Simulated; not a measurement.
Values are calculated unless marked as measured or tabulated.
Species: Ds. Configuration: [Rn] 5f14 6d9 7s1 (a chosen configuration; the ground configuration is not known).

Level of theory: scalar-relativistic Kohn-Sham, PBE, spin-polarised, spherical densities, point nucleus; open shells are filled with parallel spins first (spin-orbit coupling, left out, can overturn this in heavy ions) (a radial shooting solver on a logarithmic mesh with Libxc functionals).

Energy parts (eV):
| part | energy |
|---|---|
| total | -1219116.02 |
| kinetic | 1614851.49 |
| electron-nucleus | -3252217.75 |
| Hartree | 436239.03 |
| exchange-correlation | -17988.79 |

Orbitals (lengths in bohr, moments of r in powers of bohr; r(max) is where P^2 peaks; r(90%) holds 90 % of the orbital's charge):
| orbital | occ. | eigenvalue (eV) | <1/r> | r(90%) | r(max) |
|---|---|---|---|---|---|
| 1s up | 1 | -184233.4 | 182.8 | 0.0192 | 0.005465 |
| 1s down | 1 | -184233.4 | 182.8 | 0.0192 | 0.005465 |
| 2s up | 1 | -37175.31 | 42.98 | 0.0670 | 0.03530 |
| 2s down | 1 | -37175.28 | 42.98 | 0.0670 | 0.03530 |
| 2p up | 3 | -28081.00 | 30.60 | 0.0700 | 0.03265 |
| 2p down | 3 | -28080.97 | 30.60 | 0.0700 | 0.03265 |
| 3s up | 1 | -9900.184 | 15.30 | 0.163 | 0.1021 |
| 3s down | 1 | -9900.166 | 15.30 | 0.163 | 0.1021 |
| 3p up | 3 | -7472.755 | 11.96 | 0.180 | 0.1106 |
| 3p down | 3 | -7472.737 | 11.96 | 0.180 | 0.1106 |
| 3d up | 5 | -5983.961 | 10.80 | 0.171 | 0.09152 |
| 3d down | 5 | -5983.934 | 10.80 | 0.171 | 0.09152 |
| 4s up | 1 | -2791.880 | 6.673 | 0.338 | 0.2265 |
| 4s down | 1 | -2791.847 | 6.672 | 0.338 | 0.2265 |
| 4p up | 3 | -2008.128 | 5.423 | 0.381 | 0.2531 |
| 4p down | 3 | -2008.096 | 5.423 | 0.381 | 0.2531 |
| 4d up | 5 | -1441.311 | 4.857 | 0.402 | 0.2558 |
| 4d down | 5 | -1441.274 | 4.857 | 0.402 | 0.2558 |
| 4f up | 7 | -906.9273 | 4.502 | 0.396 | 0.2160 |
| 4f down | 7 | -906.8915 | 4.502 | 0.396 | 0.2160 |
| 5s up | 1 | -705.3440 | 3.143 | 0.658 | 0.4529 |
| 5s down | 1 | -705.2724 | 3.143 | 0.658 | 0.4529 |
| 5p up | 3 | -446.9618 | 2.566 | 0.767 | 0.5187 |
| 5p down | 3 | -446.8955 | 2.566 | 0.767 | 0.5187 |
| 5d up | 5 | -242.7352 | 2.186 | 0.885 | 0.5715 |
| 5d down | 5 | -242.6632 | 2.186 | 0.885 | 0.5715 |
| 5f up | 7 | -55.6157 | 1.728 | 1.14 | 0.6397 |
| 5f down | 7 | -55.4859 | 1.730 | 1.14 | 0.6396 |
| 6s up | 1 | -119.4588 | 1.405 | 1.37 | 0.9072 |
| 6s down | 1 | -119.2157 | 1.406 | 1.37 | 0.9069 |
| 6p up | 3 | -52.8253 | 1.064 | 1.76 | 1.110 |
| 6p down | 3 | -52.3247 | 1.068 | 1.76 | 1.108 |
| 6d up | 5 | -6.0829 | 0.6716 | 3.02 | 1.499 |
| 6d down | 4 | -5.1613 | 0.6745 | 3.04 | 1.489 |
| 7s up | 1 | -8.5546 | 0.4849 | 3.86 | 2.207 |
| 7s down | 0 | -7.5250 | 0.4789 | 3.95 | 2.210 |

The highest occupied level is 6d down at -5.161 eV. The configuration is held as typed, so some empty levels lie below it. The density falls to 0.001 e/bohr^3 at r = 4.43 bohr. Spin moment in Bohr magnetons: 2.

Run time: the calculation behind this took 0.54 s (wall time) on one thread (processor not recorded).
